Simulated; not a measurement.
Results of a calculation; reference values are marked as such.
Mc, 115 electrons, occupied as [Rn] 5f14 6d10 7s2 7p3 (a chosen configuration; the ground configuration is not known).

Code: a radial shooting solver on a logarithmic mesh with Libxc functionals. Model: scalar-relativistic Kohn-Sham, r2SCAN, spin-unpolarised, spherical densities, finite nucleus; meta-GGA in the generalised Kohn-Sham scheme; Fermi nuclear charge, rms radius 6.1 fm (estimated from 0.836 A^(1/3) + 0.57 fm).

Energy parts (eV):
| part | energy |
|---|---|
| total | -1372357.16 |
| kinetic | 1862588.74 |
| electron-nucleus | -3698526.28 |
| Hartree | 483106.60 |
| exchange-correlation | -19526.22 |

Orbitals (lengths in bohr, moments of r in powers of bohr; <r^-3> diverges for s and p1/2):
orbital,occ.,eigenvalue (eV),<r^2>,<r>,<r^-3>,<r^4>
1s,2,-207056.6,0.0001275,0.009298,-,5.219e-08
2s,2,-42785.18,0.001846,0.03909,-,6.219e-06
2p,6,-31480.20,0.001989,0.04012,132500,8.056e-06
3s,2,-11570.02,0.01209,0.1025,-,0.0002231
3p,6,-8560.648,0.01490,0.1131,35360,0.0003486
3d,10,-6833.333,0.01283,0.1048,2962,0.0002852
4s,2,-3365.584,0.05394,0.2185,-,0.004143
4p,6,-2391.866,0.06960,0.2475,10410,0.006991
4d,10,-1732.921,0.07531,0.2561,826.1,0.008557
4f,14,-1136.109,0.06768,0.2425,193.3,0.007660
5s,2,-902.1908,0.2073,0.4306,-,0.05938
5p,6,-578.3159,0.2813,0.5009,2999,0.1108
5d,10,-335.1948,0.3577,0.5623,213.8,0.1860
5f,14,-113.6898,0.4974,0.6557,38.19,0.4027
6s,2,-178.8013,0.8328,0.8647,-,0.9669
6p,6,-87.8555,1.304,1.080,643.4,2.440
6d,10,-22.4536,2.469,1.469,29.80,9.940
7s,2,-19.0848,4.793,2.063,-,34.88
7p,3,-4.3034,12.25,3.260,54.16,253.5

The highest occupied level is 7p at -4.303 eV. Summed over all electrons, <r^2> = 95.65 bohr^2, which gives a Langevin (diamagnetic) susceptibility term of -75.8 x 10^-6 cm^3/mol.

Cost: the calculation behind this took 0.19 s (wall time) on one thread (processor not recorded).
